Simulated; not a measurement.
Computed with an electronic-structure code on PBE0-D4/def2-TZVP structures; ΔE is electronic, products minus reactants. CBS: MP2 limit from def2 TZ/QZ plus the TZ coupled-cluster correction, frozen cores. This one scheme is used for every species. DFT in def2-TZVPP. HSE06 is defined as in plane-wave codes. Each species was taken in one conformer, which may not be the lowest.

Consider the substitution at a C–O bond: `O=C(O)C(F)(F)F` + CH₃OH → `COC(=O)C(F)(F)F` + H₂O.

```csv
level,ΔE (kJ/mol)
HSE06,-14.2
HF/CBS(def2),-14.1
```

Q: What does CCSD(T)/CBS give? (Best estimate.)

A: the program gave: -23.8 kJ/mol. The listed levels differ from it by 9.6, 9.7 kJ/mol.

Largest T1 diagnostic among the species: 0.014.

The D4 term adds −4.4 kJ/mol with B3LYP and −2.6 kJ/mol with PBE0; it sums over pairs of atoms, weighted by their polarisabilities, and B3LYP, whose exchange is more repulsive, gets the larger term. At CCSD(T), def2-SVP lies +10.3 kJ/mol from the extrapolated value and def2-TZVPP +2.1 kJ/mol. Leaving LDA and LC-ωPBE aside and taking each functional with its dispersion term where it has one, the values, not all of them listed here, spread over 2.4 kJ/mol, from r2SCAN-D4 to HSE06-D4. LDA lies −5.1 kJ/mol from PBE without D4.

B3LYP here is the variant with VWN-RPA as its local correlation; programs differ in this.

CCSD(T)/CBS has its own doubt, a few kJ/mol and more with outer-core shells, so smaller differences from it don't rank the levels.

Wall times of runs on species here (3 to 11 atoms): CCSD(T)/def2-SVP single point (4 runs), 0.15 to 7 s each on 2 to 4 threads, plus one NVIDIA H100 GPU for one of the runs; PBE0-D4/def2-TZVP vibrational analysis (4 runs), 0.8 to 99 s each on 2 to 4 threads, plus one NVIDIA H100 GPU for one of the runs. They ran on AMD EPYC 7R13 or Arm Neoverse V2 (where recorded). Some hosts and some GPUs were shared, and the program was a development build.
